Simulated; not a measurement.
def2 core potentials replace the inner electrons of In, Sb.

Species: In15Sb15H36 rod of 6 cages (charge 0, multiplicity 1).

Level of theory: PBE-D3(BJ)/def2-SVP. No frequencies were computed at this level.

Input:
```yaml
crystal:
  periodic: [false, false, false]
  atoms:
    - { symbol: In, position_ang: [-0.8095, 2.4305, -0.8074] }
    - { symbol: Sb, position_ang: [-2.4295, 0.8105, 0.8126] }
    - { symbol: Sb, position_ang: [0.8105, 0.8105, -2.4274] }
    - { symbol: Sb, position_ang: [0.8105, 4.0505, 0.8126] }
    - { symbol: In, position_ang: [-4.0495, -0.8095, -0.8074] }
    - { symbol: In, position_ang: [-0.8095, -0.8095, -4.0474] }
    - { symbol: In, position_ang: [-0.8095, -0.8095, 2.4326] }
    - { symbol: In, position_ang: [2.4305, -0.8095, -0.8074] }
    - { symbol: In, position_ang: [2.4305, 2.4305, -4.0474] }
    - { symbol: In, position_ang: [2.4305, 2.4305, 2.4326] }
    - { symbol: In, position_ang: [2.4305, 5.6705, -0.8074] }
    - { symbol: Sb, position_ang: [-2.4295, -2.4295, -2.4274] }
    - { symbol: Sb, position_ang: [0.8105, -2.4295, 0.8126] }
    - { symbol: Sb, position_ang: [0.8105, 0.8105, 4.0526] }
    - { symbol: Sb, position_ang: [4.0505, 0.8105, 0.8126] }
    - { symbol: Sb, position_ang: [4.0505, 4.0505, -2.4274] }
    - { symbol: In, position_ang: [-0.8095, -4.0495, -0.8074] }
    - { symbol: In, position_ang: [5.6705, 2.4305, -0.8074] }
    - { symbol: Sb, position_ang: [-5.6695, -2.4295, 0.8126] }
    - { symbol: Sb, position_ang: [-2.4295, -2.4295, 4.0526] }
    - { symbol: Sb, position_ang: [4.0505, 4.0505, 4.0526] }
    - { symbol: Sb, position_ang: [4.0505, 7.2905, 0.8126] }
    - { symbol: In, position_ang: [-4.0495, -4.0495, -4.0474] }
    - { symbol: In, position_ang: [-4.0495, -4.0495, 2.4326] }
    - { symbol: In, position_ang: [5.6705, 5.6705, 2.4326] }
    - { symbol: Sb, position_ang: [-2.4295, -5.6695, 0.8126] }
    - { symbol: Sb, position_ang: [7.2905, 4.0505, 0.8126] }
    - { symbol: In, position_ang: [-7.2895, -4.0495, -0.8074] }
    - { symbol: Sb, position_ang: [-5.6695, -5.6695, -2.4274] }
    - { symbol: In, position_ang: [-4.0495, -7.2895, -0.8074] }
    - { symbol: H, position_ang: [-1.8314, 3.4524, -1.8293] }
    - { symbol: H, position_ang: [-3.4341, 1.8151, 1.8172] }
    - { symbol: H, position_ang: [-0.1941, 5.0551, 1.8172] }
    - { symbol: H, position_ang: [-5.0714, 0.2124, -1.8293] }
    - { symbol: H, position_ang: [0.2124, -1.8314, -5.0693] }
    - { symbol: H, position_ang: [-1.8314, 0.2124, -5.0693] }
    - { symbol: H, position_ang: [3.4524, -1.8314, -1.8293] }
    - { symbol: H, position_ang: [3.4524, 1.4086, -5.0693] }
    - { symbol: H, position_ang: [1.4086, 3.4524, -5.0693] }
    - { symbol: H, position_ang: [1.4086, 6.6924, -1.8293] }
    - { symbol: H, position_ang: [1.8151, -3.4341, 1.8172] }
    - { symbol: H, position_ang: [-0.1941, 1.8151, 5.0572] }
    - { symbol: H, position_ang: [1.8151, -0.1941, 5.0572] }
    - { symbol: H, position_ang: [5.0551, -0.1941, 1.8172] }
    - { symbol: H, position_ang: [5.0551, 5.0551, -3.432] }
    - { symbol: H, position_ang: [0.2124, -5.0714, -1.8293] }
    - { symbol: H, position_ang: [6.6924, 1.4086, -1.8293] }
    - { symbol: H, position_ang: [-6.6741, -1.4249, 1.8172] }
    - { symbol: H, position_ang: [-3.4341, -1.4249, 5.0572] }
    - { symbol: H, position_ang: [-1.4249, -3.4341, 5.0572] }
    - { symbol: H, position_ang: [3.0459, 5.0551, 5.0572] }
    - { symbol: H, position_ang: [5.0551, 3.0459, 5.0572] }
    - { symbol: H, position_ang: [3.0459, 8.2951, 1.8172] }
    - { symbol: H, position_ang: [5.0551, 8.2951, -0.192] }
    - { symbol: H, position_ang: [-3.0276, -5.0714, -5.0693] }
    - { symbol: H, position_ang: [-5.0714, -3.0276, -5.0693] }
    - { symbol: H, position_ang: [-5.0714, -5.0714, 3.4545] }
    - { symbol: H, position_ang: [6.6924, 6.6924, 3.4545] }
    - { symbol: H, position_ang: [-1.4249, -6.6741, 1.8172] }
    - { symbol: H, position_ang: [8.2951, 3.0459, 1.8172] }
    - { symbol: H, position_ang: [8.2951, 5.0551, -0.192] }
    - { symbol: H, position_ang: [-8.3114, -3.0276, -1.8293] }
    - { symbol: H, position_ang: [-8.3114, -5.0714, 0.2145] }
    - { symbol: H, position_ang: [-6.6741, -6.6741, -3.432] }
    - { symbol: H, position_ang: [-3.0276, -8.3114, -1.8293] }
    - { symbol: H, position_ang: [-5.0714, -8.3114, 0.2145] }
basis:
  gaussian: { orbitals: def2-svp }
hamiltonian:
  xc: pbe
  dispersion: d3bj
relax:
  max_steps: 150
  f_tol: 0.02
scf:
  lower_state_search: "off"
```

Output:

```
[...]
relax step   4: F+E_penalty+E_count = -176274.17452583 eV  Δ(F+E_penalty+E_count) = -2.071e-1 eV  max|allowed force component| = 1.141e-1 eV/Å  Δτ_max = 0.1909 Å  (22 SCF iters, accepted)
these checks for a lower state are left out or cut short: stability, starts, cluster_reference, orbital_swaps, neighbouring_geometries, increment
11568 factors; their error is unknown
mean field -176269.19331495 eV, -6477.7733747740 hartree, gradient 1.5e-6 eV, S^2 0.000000; 0 other end points of the search recorded, 0 dependent functions left out
reference -176269.19351106 eV, -6477.7733819810 hartree; 348, 348 occupied and 612, 612 virtual orbitals, 11568 factors
relax step   5: F+E_penalty+E_count = -176274.23440711 eV  Δ(F+E_penalty+E_count) = -5.988e-2 eV  max|allowed force component| = 7.033e-2 eV/Å  Δτ_max = 0.1785 Å  (21 SCF iters, accepted)
these checks for a lower state are left out or cut short: stability, starts, cluster_reference, orbital_swaps, neighbouring_geometries, increment
11568 factors; their error is unknown
mean field -176269.17352034 eV, -6477.7726473356 hartree, gradient 2.7e-6 eV, S^2 0.000000; 0 other end points of the search recorded, 0 dependent functions left out
reference -176269.17371615 eV, -6477.7726545312 hartree; 348, 348 occupied and 612, 612 virtual orbitals, 11568 factors
relax step   6: F+E_penalty+E_count = -176274.22461637 eV  Δ(F+E_penalty+E_count) = +9.791e-3 eV  max|allowed force component| = 1.309e-1 eV/Å  Δτ_max = 0.1504 Å  (21 SCF iters, rejected (line search))
these checks for a lower state are left out or cut short: stability, starts, cluster_reference, orbital_swaps, neighbouring_geometries, increment
11568 factors; their error is unknown
mean field -176269.20644328 eV, -6477.7738572310 hartree, gradient 1.2e-6 eV, S^2 0.000000; 0 other end points of the search recorded, 0 dependent functions left out
reference -176269.20663945 eV, -6477.7738644401 hartree; 348, 348 occupied and 612, 612 virtual orbitals, 11568 factors
relax step   7: F+E_penalty+E_count = -176274.25212526 eV  Δ(F+E_penalty+E_count) = -1.772e-2 eV  max|allowed force component| = 2.067e-2 eV/Å  Δτ_max = 0.0732 Å  (22 SCF iters, accepted)
these checks for a lower state are left out or cut short: stability, starts, cluster_reference, orbital_swaps, neighbouring_geometries, increment
11568 factors; their error is unknown
mean field evaluation 64: about -176269.3020 eV, gradient 2.4e-2 eV
mean field -176269.21286456 eV, -6477.7740932087 hartree, gradient 1.5e-6 eV, S^2 0.000000; 0 other end points of the search recorded, 0 dependent functions left out
reference -176269.21306080 eV, -6477.7741004205 hartree; 348, 348 occupied and 612, 612 virtual orbitals, 11568 factors
relax step   8: F+E_penalty+E_count = -176274.25828764 eV  Δ(F+E_penalty+E_count) = -6.162e-3 eV  max|allowed force component| = 1.911e-2 eV/Å  Δτ_max = 0.0784 Å  (21 SCF iters, accepted)
these checks for a lower state are left out or cut short: stability, starts, cluster_reference, orbital_swaps, neighbouring_geometries, increment
11568 factors; their error is unknown
mean field -176269.22023724 eV, -6477.7743641500 hartree, gradient 1.4e-6 eV, S^2 0.000000; 0 other end points of the search recorded, 0 dependent functions left out
reference -176269.22043343 eV, -6477.7743713597 hartree; 348, 348 occupied and 612, 612 virtual orbitals, 11568 factors
relax step   9: F+E_penalty+E_count = -176274.26107954 eV  Δ(F+E_penalty+E_count) = -2.792e-3 eV  max|allowed force component| = 2.975e-2 eV/Å  Δτ_max = 0.0485 Å  (22 SCF iters, accepted)
these checks for a lower state are left out or cut short: stability, starts, cluster_reference, orbital_swaps, neighbouring_geometries, increment
11568 factors; their error is unknown
mean field -176269.22107888 eV, -6477.7743950796 hartree, gradient 1.5e-6 eV, S^2 0.000000; 0 other end points of the search recorded, 0 dependent functions left out
reference -176269.22127500 eV, -6477.7744022867 hartree; 348, 348 occupied and 612, 612 virtual orbitals, 11568 factors
relax step  10: F+E_penalty+E_count = -176274.26457071 eV  Δ(F+E_penalty+E_count) = -3.491e-3 eV  max|allowed force component| = 1.726e-2 eV/Å  Δτ_max = 0.0422 Å  (22 SCF iters, accepted)
these checks for a lower state are left out or cut short: stability, starts, cluster_reference, orbital_swaps, neighbouring_geometries, increment
11568 factors; their error is unknown
mean field -176269.22300367 eV, -6477.7744658144 hartree, gradient 1.6e-6 eV, S^2 0.000000; 0 other end points of the search recorded, 0 dependent functions left out
reference -176269.22319964 eV, -6477.7744730159 hartree; 348, 348 occupied and 612, 612 virtual orbitals, 11568 factors
relax step  11: F+E_penalty+E_count = -176274.26723036 eV  Δ(F+E_penalty+E_count) = -2.660e-3 eV  max|allowed force component| = 2.136e-2 eV/Å  Δτ_max = 0.0581 Å  (22 SCF iters, accepted)
these checks for a lower state are left out or cut short: stability, starts, cluster_reference, orbital_swaps, neighbouring_geometries, increment
11568 factors; their error is unknown
mean field evaluation 96: about -176269.2210 eV, gradient 7.2e-1 eV
mean field -176269.22215116 eV, -6477.7744344851 hartree, gradient 1.9e-6 eV, S^2 0.000000; 0 other end points of the search recorded, 0 dependent functions left out
reference -176269.22234705 eV, -6477.7744416839 hartree; 348, 348 occupied and 612, 612 virtual orbitals, 11568 factors
relax step  12: F+E_penalty+E_count = -176274.26809282 eV  Δ(F+E_penalty+E_count) = -8.625e-4 eV  max|allowed force component| = 1.580e-2 eV/Å  Δτ_max = 0.0172 Å  (17 SCF iters, accepted)
these checks for a lower state are left out or cut short: stability, starts, cluster_reference, orbital_swaps, neighbouring_geometries, increment
11568 factors; their error is unknown
mean field -176269.21716557 eV, -6477.7742512680 hartree, gradient 1.5e-6 eV, S^2 0.000000; 0 other end points of the search recorded, 0 dependent functions left out
reference -176269.21736129 eV, -6477.7742584607 hartree; 348, 348 occupied and 612, 612 virtual orbitals, 11568 factors
relax step  13: F+E_penalty+E_count = -176274.26802855 eV  Δ(F+E_penalty+E_count) = +6.427e-5 eV  max|allowed force component| = 2.113e-2 eV/Å  Δτ_max = 0.0459 Å  (22 SCF iters, rejected (line search))
these checks for a lower state are left out or cut short: stability, starts, cluster_reference, orbital_swaps, neighbouring_geometries, increment
11568 factors; their error is unknown
mean field -176269.22105168 eV, -6477.7743940799 hartree, gradient 1.4e-6 eV, S^2 0.000000; 0 other end points of the search recorded, 0 dependent functions left out
reference -176269.22124748 eV, -6477.7744012755 hartree; 348, 348 occupied and 612, 612 virtual orbitals, 11568 factors
relax step  14: F+E_penalty+E_count = -176274.26879826 eV  Δ(F+E_penalty+E_count) = -7.054e-4 eV  max|allowed force component| = 1.681e-2 eV/Å  Δτ_max = 0.0224 Å  (22 SCF iters, accepted)
Total energy: -176274.26899407 eV, -6477.9599025410 hartree
Atom 0 at    -0.920792     2.447443    -1.103539 Å, force     0.001353    -0.002925    -0.001622 eV/Å
Atom 1 at    -2.506084     0.746957     0.545978 Å, force    -0.003547    -0.002654    -0.005505 eV/Å
Atom 2 at     0.838230     0.838230    -2.586668 Å, force     0.002051     0.002051     0.006060 eV/Å
Atom 3 at     0.850424     4.082603     0.637853 Å, force     0.006504    -0.002772    -0.007028 eV/Å
Atom 4 at    -4.338349    -1.002189    -0.998182 Å, force    -0.000323    -0.001503    -0.000619 eV/Å
Atom 5 at    -0.902291    -0.902291    -4.252215 Å, force    -0.002852    -0.002852     0.000357 eV/Å
Atom 6 at    -0.893464    -0.893464     2.142977 Å, force     0.001939     0.001939     0.005944 eV/Å
Atom 7 at     2.447443    -0.920792    -1.103539 Å, force    -0.002925     0.001353    -0.001622 eV/Å
Atom 8 at     2.411020     2.411021    -4.381924 Å, force    -0.000172    -0.000172    -0.003590 eV/Å
Atom 9 at     2.534753     2.534753     2.271180 Å, force    -0.007272    -0.007272     0.010546 eV/Å
Atom 10 at     2.467590     5.826351    -0.925130 Å, force    -0.002400     0.008052    -0.008071 eV/Å
Atom 11 at    -2.512605    -2.512605    -2.506390 Å, force     0.003592     0.003592     0.002791 eV/Å
Atom 12 at     0.746957    -2.506084     0.545978 Å, force    -0.002654    -0.003547    -0.005505 eV/Å
Atom 13 at     0.824578     0.824578     3.783403 Å, force     0.002068     0.002068    -0.002793 eV/Å
Atom 14 at     4.082603     0.850424     0.637853 Å, force    -0.002772     0.006504    -0.007028 eV/Å
Atom 15 at     4.044773     4.044773    -2.451436 Å, force    -0.005598    -0.005598     0.016813 eV/Å
Atom 16 at    -1.002189    -4.338349    -0.998182 Å, force    -0.001503    -0.000323    -0.000619 eV/Å
Atom 17 at     5.826351     2.467590    -0.925131 Å, force     0.008052    -0.002400    -0.008071 eV/Å
Atom 18 at    -5.837973    -2.675346     0.751787 Å, force     0.007504     0.006589     0.004198 eV/Å
Atom 19 at    -2.505828    -2.505828     3.822332 Å, force    -0.003045    -0.003045    -0.005377 eV/Å
Atom 20 at     4.177087     4.177087     4.003536 Å, force    -0.003451    -0.003451     0.010473 eV/Å
Atom 21 at     4.217557     7.224809     1.016604 Å, force     0.002513    -0.003498     0.004659 eV/Å
Atom 22 at    -4.207147    -4.207146    -4.198435 Å, force    -0.001263    -0.001263    -0.002498 eV/Å
Atom 23 at    -4.388140    -4.388140     2.459753 Å, force    -0.001583    -0.001583    -0.003136 eV/Å
Atom 24 at     6.058823     6.058823     2.873539 Å, force     0.000745     0.000745    -0.003132 eV/Å
Atom 25 at    -2.675346    -5.837973     0.751787 Å, force     0.006589     0.007504     0.004198 eV/Å
Atom 26 at     7.224809     4.217557     1.016604 Å, force    -0.003498     0.002513     0.004659 eV/Å
Atom 27 at    -7.768469    -4.335267    -0.756431 Å, force     0.003368    -0.001029     0.000696 eV/Å
Atom 28 at    -5.681316    -5.681316    -2.197647 Å, force    -0.004462    -0.004462    -0.003154 eV/Å
Atom 29 at    -4.335267    -7.768469    -0.756431 Å, force    -0.001029     0.003368     0.000696 eV/Å
Atom 30 at    -1.814370     3.718788    -1.902844 Å, force    -0.000327     0.001137    -0.001298 eV/Å
Atom 31 at    -3.238083     1.778852     1.724381 Å, force    -0.000771     0.001020     0.001811 eV/Å
Atom 32 at     0.073131     5.108264     1.790924 Å, force     0.000674     0.002312    -0.000138 eV/Å
Atom 33 at    -5.337128     0.186844    -1.801716 Å, force    -0.000236     0.003894    -0.002030 eV/Å
Atom 34 at     0.290796    -1.925989    -5.007067 Å, force     0.001003    -0.001240    -0.001584 eV/Å
Atom 35 at    -1.925989     0.290796    -5.007068 Å, force    -0.001240     0.001003    -0.001584 eV/Å
Atom 36 at     3.718788    -1.814370    -1.902844 Å, force     0.001137    -0.000327    -0.001298 eV/Å
Atom 37 at     3.683464     1.460486    -5.093286 Å, force    -0.000230    -0.000990    -0.002090 eV/Å
Atom 38 at     1.460486     3.683464    -5.093287 Å, force    -0.000990    -0.000230    -0.002090 eV/Å
Atom 39 at     1.681857     7.174440    -1.701886 Å, force    -0.003210     0.001607    -0.000577 eV/Å
Atom 40 at     1.778852    -3.238083     1.724381 Å, force     0.001020    -0.000771     0.001811 eV/Å
Atom 41 at     0.001252     1.807481     4.931186 Å, force     0.000311     0.000073     0.001876 eV/Å
Atom 42 at     1.807481     0.001252     4.931186 Å, force     0.000073     0.000311     0.001876 eV/Å
Atom 43 at     5.108264     0.073131     1.790924 Å, force     0.002312     0.000674    -0.000138 eV/Å
Atom 44 at     5.137538     5.137538    -3.223884 Å, force     0.001651     0.001651     0.002640 eV/Å
Atom 45 at     0.186844    -5.337128    -1.801716 Å, force     0.003894    -0.000236    -0.002030 eV/Å
Atom 46 at     7.174440     1.681857    -1.701886 Å, force     0.001607    -0.003210    -0.000577 eV/Å
Atom 47 at    -6.608579    -1.593622     1.854136 Å, force    -0.000766     0.001026     0.001174 eV/Å
Atom 48 at    -3.172741    -1.376650     4.941933 Å, force     0.001737    -0.000736     0.001132 eV/Å
Atom 49 at    -1.376650    -3.172741     4.941933 Å, force    -0.000736     0.001737     0.001132 eV/Å
Atom 50 at     3.186928     4.986119     5.151999 Å, force    -0.004847     0.005784    -0.004972 eV/Å
Atom 51 at     4.986119     3.186928     5.151999 Å, force     0.005784    -0.004847    -0.004972 eV/Å
Atom 52 at     3.346582     8.394366     1.931033 Å, force    -0.000392    -0.003828    -0.000028 eV/Å
Atom 53 at     5.198807     8.379447     0.201198 Å, force     0.001326     0.001847    -0.001121 eV/Å
Atom 54 at    -3.089644    -5.298908    -4.974863 Å, force    -0.000064    -0.000225     0.000761 eV/Å
Atom 55 at    -5.298908    -3.089644    -4.974864 Å, force    -0.000225    -0.000064     0.000761 eV/Å
Atom 56 at    -5.152204    -5.152204     3.829165 Å, force    -0.001558    -0.001558     0.003607 eV/Å
Atom 57 at     7.003712     7.003712     3.979089 Å, force     0.003322     0.003322     0.004955 eV/Å
Atom 58 at    -1.593622    -6.608579     1.854136 Å, force     0.001026    -0.000766     0.001174 eV/Å
Atom 59 at     8.394366     3.346582     1.931033 Å, force    -0.003828    -0.000392    -0.000028 eV/Å
Atom 60 at     8.379447     5.198807     0.201198 Å, force     0.001847     0.001326    -0.001121 eV/Å
Atom 61 at    -8.595042    -3.176672    -1.762280 Å, force    -0.001790    -0.001872    -0.000817 eV/Å
Atom 62 at    -8.472782    -5.356030     0.470128 Å, force    -0.001660    -0.000994     0.001101 eV/Å
Atom 63 at    -6.670046    -6.670046    -3.211605 Å, force     0.001081     0.001081    -0.000323 eV/Å
Atom 64 at    -3.176672    -8.595042    -1.762280 Å, force    -0.001872    -0.001790    -0.000817 eV/Å
Atom 65 at    -5.356030    -8.472782     0.470128 Å, force    -0.000994    -0.001660     0.001101 eV/Å
Dipole moment:     3.536729     3.536729     3.127744 e Å
Checks for a lower state left out: stability, starts, cluster_reference, orbital_swaps, neighbouring_geometries, increment
```

Cost: about 60 core-minutes (a rough figure).
